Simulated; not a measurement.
The numbers below are computed, except where a source is named.
All-electron atom: Ds I in [Rn] 5f14 6d9.5 7s0.5 (fractional occupations, a model configuration).

Level of theory: Dirac Kohn-Sham, PBEsol, spin-unpolarised, spherical densities, finite nucleus; open shells fill j = l - 1/2 first; Fermi nuclear charge, rms radius 6.05 fm (estimated from 0.836 A^(1/3) + 0.57 fm) (a radial shooting solver on a logarithmic mesh with Libxc functionals).

Energy parts (eV):
part                       energy
total                 -1225918.98
kinetic                1714335.36
electron-nucleus      -3362724.49
Hartree                 440630.13
exchange-correlation    -18159.99

Orbitals (lengths in bohr, moments of r in powers of bohr; r(90%) holds 90 % of the orbital's charge):
\begin{tabular}{lrrrrr}
orbital & occ. & eigenvalue (eV) & r(90%) & <1/r> & small-component weight \\ \hline
1s1/2 & 2 & -182135.1 & 0.0193 & 177.5 & 1.96e-01 \\
2s1/2 & 2 & -36667.45 & 0.0673 & 47.24 & 4.83e-02 \\
2p1/2 & 2 & -35713.09 & 0.0569 & 47.79 & 4.89e-02 \\
2p3/2 & 4 & -25933.86 & 0.0743 & 28.13 & 3.74e-02 \\
3s1/2 & 2 & -9764.173 & 0.164 & 16.63 & 1.69e-02 \\
3p1/2 & 2 & -9295.071 & 0.156 & 16.67 & 1.70e-02 \\
3p3/2 & 4 & -6941.397 & 0.188 & 11.43 & 1.36e-02 \\
3d3/2 & 4 & -6199.966 & 0.167 & 11.34 & 1.35e-02 \\
3d5/2 & 6 & -5788.194 & 0.175 & 10.53 & 1.28e-02 \\
4s1/2 & 2 & -2750.907 & 0.340 & 7.086 & 6.56e-03 \\
4p1/2 & 2 & -2522.055 & 0.338 & 7.011 & 6.49e-03 \\
4p3/2 & 4 & -1856.685 & 0.397 & 5.228 & 5.17e-03 \\
4d3/2 & 4 & -1498.394 & 0.394 & 5.061 & 4.94e-03 \\
4d5/2 & 6 & -1388.778 & 0.409 & 4.772 & 4.66e-03 \\
4f5/2 & 6 & -917.8344 & 0.393 & 4.556 & 4.31e-03 \\
4f7/2 & 8 & -885.8391 & 0.400 & 4.449 & 4.20e-03 \\
5s1/2 & 2 & -693.3049 & 0.663 & 3.267 & 2.45e-03 \\
5p1/2 & 2 & -592.0331 & 0.680 & 3.165 & 2.35e-03 \\
5p3/2 & 4 & -404.3681 & 0.799 & 2.472 & 1.81e-03 \\
5d3/2 & 4 & -256.3959 & 0.865 & 2.266 & 1.57e-03 \\
5d5/2 & 6 & -229.5458 & 0.903 & 2.146 & 1.47e-03 \\
6s1/2 & 2 & -116.3320 & 1.38 & 1.427 & 6.96e-04 \\
6p1/2 & 2 & -81.1437 & 1.50 & 1.312 & 6.01e-04 \\
5f5/2 & 6 & -57.0685 & 1.13 & 1.751 & 1.02e-03 \\
5f7/2 & 8 & -51.7096 & 1.16 & 1.704 & 9.81e-04 \\
6p3/2 & 4 & -44.6710 & 1.87 & 1.008 & 3.96e-04 \\
7s1/2 & 0.5 & -7.8180 & 3.95 & 0.4789 & 8.71e-05 \\
6d3/2 & 4 & -6.8513 & 2.87 & 0.7062 & 1.95e-04 \\
6d5/2 & 5.5 & -4.4914 & 3.24 & 0.6386 & 1.60e-04 \\
\end{tabular}

The highest occupied level is 6d5/2 at -4.491 eV. Summed over all electrons, <r^2> = 79.49 bohr^2, which gives a Langevin (diamagnetic) susceptibility term of -63 x 10^-6 cm^3/mol. The density falls to 0.001 e/bohr^3 at r = 4.43 bohr.

The calculation behind this took 0.29 s of wall time on one thread (processor not recorded).
